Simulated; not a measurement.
All-electron atom: the tellurium ion Te+ in [Kr] 4d10 5s2 5p3. Calculated with a radial shooting solver on a logarithmic mesh with Libxc functionals: Dirac Kohn-Sham, HCTH/407, spin-unpolarised, spherical densities, finite nucleus; open shells fill j = l - 1/2 first; Fermi nuclear charge, rms radius 4.7423 fm.

Normalised radial functions P(r) = r R(r) (large component), r in bohr:

| r | 4p3/2 | 5p1/2 | 5p3/2 |
|---|---|---|---|
| 0.001979 | 0.0030 | 0.0022 | 0.0009 |
| 0.002285 | 0.0039 | 0.0027 | 0.0012 |
| 0.002639 | 0.0051 | 0.0033 | 0.0016 |
| 0.003048 | 0.0067 | 0.0041 | 0.0021 |
| 0.00352 | 0.0088 | 0.0051 | 0.0027 |
| 0.004065 | 0.0115 | 0.0062 | 0.0035 |
| 0.004695 | 0.0150 | 0.0077 | 0.0046 |
| 0.005422 | 0.0196 | 0.0096 | 0.0060 |
| 0.006262 | 0.0254 | 0.0119 | 0.0078 |
| 0.007232 | 0.0328 | 0.0148 | 0.0101 |
| 0.008352 | 0.0423 | 0.0184 | 0.0130 |
| 0.009646 | 0.0542 | 0.0228 | 0.0167 |
| 0.01114 | 0.0692 | 0.0282 | 0.0213 |
| 0.01287 | 0.0877 | 0.0347 | 0.0270 |
| 0.01486 | 0.1104 | 0.0425 | 0.0340 |
| 0.01716 | 0.1377 | 0.0518 | 0.0424 |
| 0.01982 | 0.1701 | 0.0626 | 0.0524 |
| 0.02289 | 0.2078 | 0.0749 | 0.0640 |
| 0.02643 | 0.2503 | 0.0885 | 0.0771 |
| 0.03052 | 0.2968 | 0.1029 | 0.0913 |
| 0.03525 | 0.3452 | 0.1174 | 0.1062 |
| 0.04071 | 0.3922 | 0.1309 | 0.1206 |
| 0.04702 | 0.4333 | 0.1418 | 0.1331 |
| 0.0543 | 0.4618 | 0.1478 | 0.1417 |
| 0.06271 | 0.4701 | 0.1466 | 0.1440 |
| 0.07242 | 0.4493 | 0.1355 | 0.1373 |
| 0.08364 | 0.3911 | 0.1120 | 0.1189 |
| 0.09583 | 0.2963 | 0.0773 | 0.0892 |
| 0.1107 | 0.1522 | 0.0275 | 0.0443 |
| 0.1278 | -0.0310 | -0.0331 | -0.0125 |
| 0.1476 | -0.2378 | -0.0985 | -0.0763 |
| 0.1705 | -0.4423 | -0.1593 | -0.1386 |
| 0.1969 | -0.6095 | -0.2039 | -0.1882 |
| 0.2274 | -0.7004 | -0.2199 | -0.2127 |
| 0.2626 | -0.6808 | -0.1972 | -0.2013 |
| 0.3032 | -0.5311 | -0.1319 | -0.1481 |
| 0.3502 | -0.2555 | -0.0289 | -0.0558 |
| 0.4045 | 0.1132 | 0.0961 | 0.0629 |
| 0.4671 | 0.5167 | 0.2186 | 0.1855 |
| 0.5394 | 0.8840 | 0.3100 | 0.2846 |
| 0.623 | 1.1482 | 0.3437 | 0.3330 |
| 0.7195 | 1.2653 | 0.3034 | 0.3119 |
| 0.8309 | 1.2281 | 0.1884 | 0.2170 |
| 0.9596 | 1.0665 | 0.0149 | 0.0604 |
| 1.108 | 0.8342 | -0.1890 | -0.1330 |
| 1.28 | 0.5884 | -0.3905 | -0.3325 |
| 1.478 | 0.3733 | -0.5601 | -0.5083 |
| 1.707 | 0.2120 | -0.6763 | -0.6375 |
| 1.971 | 0.1068 | -0.7272 | -0.7054 |
| 2.277 | 0.0471 | -0.7111 | -0.7071 |
| 2.629 | 0.0179 | -0.6366 | -0.6480 |
| 3.037 | 0.0057 | -0.5219 | -0.5440 |
| 3.507 | 0.0015 | -0.3944 | -0.4215 |
| 4.05 | 0.0003 | -0.2772 | -0.3044 |
| 4.678 | 0.0001 | -0.1788 | -0.2020 |
| 5.402 | 0.0000 | -0.1016 | -0.1184 |
| 6.239 | 0.0000 | -0.0498 | -0.0600 |
| 7.205 | 0.0000 | -0.0210 | -0.0263 |
| 8.321 | 0.0000 | -0.0076 | -0.0099 |

4p3/2: eigenvalue -121.31 eV, 2 radial nodes at r = 0.125, 0.388 bohr, <r> = 0.828 bohr, 90 % of the charge inside 1.21 bohr. 5p1/2: eigenvalue -14.322 eV, 3 radial nodes at r = 0.118, 0.363, 0.970 bohr, <r> = 2.41 bohr, 90 % of the charge inside 3.60 bohr. 5p3/2: eigenvalue -13.390 eV, 3 radial nodes at r = 0.124, 0.376, 1.01 bohr, <r> = 2.52 bohr, 90 % of the charge inside 3.75 bohr.

Cost: the calculation behind this needed 0.2 s of wall time on one thread (processor not recorded).
